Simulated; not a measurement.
A series at Si: from `C[SiH2][SiH2]O`, ligands are replaced one by one, each step taking up H₂O and setting free H₂; n counts the steps. PBE0-D4/def2-TZVP geometries. Each molecule was computed in one conformer, which needn't be the lowest.

| n | molecule | HOMO energy, ωB97M-V/def2-TZVPP (eV) |
| --- | --- | --- |
| 0 | `C[SiH2][SiH2]O` | -9.62 |
| 1 | `C[SiH](O)[SiH2]O` | ? |
| 2 | `C[SiH](O)[SiH](O)O` | -9.61 |
| 3 | `C[SiH](O)[Si](O)(O)O` | -9.59 |

**Question.** By hand: fit a straight line y = ȳ + b (n − n̄) to the 3 given rows and predict n = 1.

**Answer.** n̄ = 1.667, ȳ = -9.607; Σ(n − n̄)(y − ȳ) = 0.043, Σ(n − n̄)² = 4.667, so b = 0.009 eV a step. Prediction: -9.607 + (0.009) × (-0.667) = -9.61 eV.

**Question.** By hand: compare with the computed value, -9.65 eV, and give the steps along the whole series.

**Answer.** The line misses by -0.04 eV (computed minus predicted). Steps: -0.03, 0.04, 0.02 eV.

The steps change sign along the series, so a line is a poor guide. The highest orbital can change its character along such a series. The miss is 66.7 % of the series' range.

Wall-clock time of a run on species here: PBE0-D4/def2-TZVP vibrational analysis, 2.2 min. It ran on 4 threads of Arm Neoverse V1. Shared host; development build.
